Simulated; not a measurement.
Results of a calculation; reference values are marked as such.
Sg, configuration [Rn] 5f14 7s2 6d(up 3, down 1) (spins set by hand, not the high-spin state).

Level of theory: scalar-relativistic Kohn-Sham, BLYP, spin-polarised, spherical densities, finite nucleus; Fermi nuclear charge, rms radius 5.97 fm (estimated from 0.836 A^(1/3) + 0.57 fm) (a radial shooting solver on a logarithmic mesh with Libxc functionals).

Energy parts (hartree):
part                        energy
total                  -40455.9215
kinetic                 51252.7438
electron-nucleus      -105767.2438
Hartree                 14674.2071
exchange-correlation     -615.6286

Orbitals (lengths in bohr, moments of r in powers of bohr; r(90%) holds 90 % of the orbital's charge):
orbital  occ.  eigenvalue (hartree)      <r^2>  r(90%)   <1/r>
1s down     1             -6089.820  0.0001702  0.0205   163.2
1s up       1             -6089.820  0.0001702  0.0205   163.2
2s up       1             -1207.113   0.002492  0.0718   38.56
2s down     1             -1207.112   0.002492  0.0718   38.56
2p up       3             -940.9635   0.002455  0.0734   29.09
2p down     3             -940.9622   0.002455  0.0734   29.09
3s up       1             -318.1928    0.01609   0.174   13.93
3s down     1             -318.1924    0.01609   0.174   13.93
3p up       3             -246.5255    0.01853   0.189   11.35
3p down     3             -246.5251    0.01853   0.189   11.35
3d up       5             -197.7131    0.01569   0.179   10.31
3d down     5             -197.7122    0.01569   0.179   10.31
4s up       1             -87.75256    0.07228   0.362   6.108
4s down     1             -87.75148    0.07228   0.362   6.108
4p up       3             -64.49878    0.08873   0.403   5.115
4p down     3             -64.49780    0.08873   0.403   5.115
4d up       5             -45.89947    0.09569   0.425   4.596
4d down     5             -45.89829    0.09569   0.425   4.596
4f up       7             -27.83888    0.08819   0.421   4.250
4f down     7             -27.83779    0.08819   0.421   4.250
5s up       1             -21.26369     0.2860   0.712   2.866
5s down     1             -21.26101     0.2860   0.712   2.866
5p up       3             -13.65998     0.3766   0.821   2.390
5p down     3             -13.65768     0.3766   0.821   2.390
5d up       5              -7.08918     0.4965   0.957   2.023
5d down     5              -7.08694     0.4962   0.957   2.023
6s up       1              -3.32399      1.307    1.53   1.243
6s down     1              -3.31087      1.300    1.53   1.246
6p up       3              -1.48521      2.125    1.98  0.9463
6p down     3              -1.45957      2.110    1.97  0.9507
5f up       7              -1.08220     0.8882    1.34   1.519
5f down     7              -1.07545     0.8810    1.33   1.522
7s up       1              -0.25804      10.05    4.38  0.4239
7s down     1              -0.23207      10.61    4.53  0.4135
6d up       3              -0.14396      6.620    3.72  0.5563
6d down     1              -0.11209      7.174    3.90  0.5456

The highest occupied level is 6d down at -3.050 eV. Summed over all electrons, <r^2> = 86.37 bohr^2, which gives a Langevin (diamagnetic) susceptibility term of -68.4 x 10^-6 cm^3/mol. The electron density at the nucleus is 2.342e+07 e/bohr^3 (large components only). The spin density at the nucleus is 4.82 e/bohr^3 (1s -0.04, 2s -2.26, 3s 0.87, 4s 1.36, 5s 0.35, 6s -42.64, 7s 47.17). Spin moment in Bohr magnetons: 2.

Run on one thread of a shared host, so times are rough (Arm Neoverse N1): 0.49 s of CPU time, 0.49 s wall, 15 iterations on 2440 mesh points.
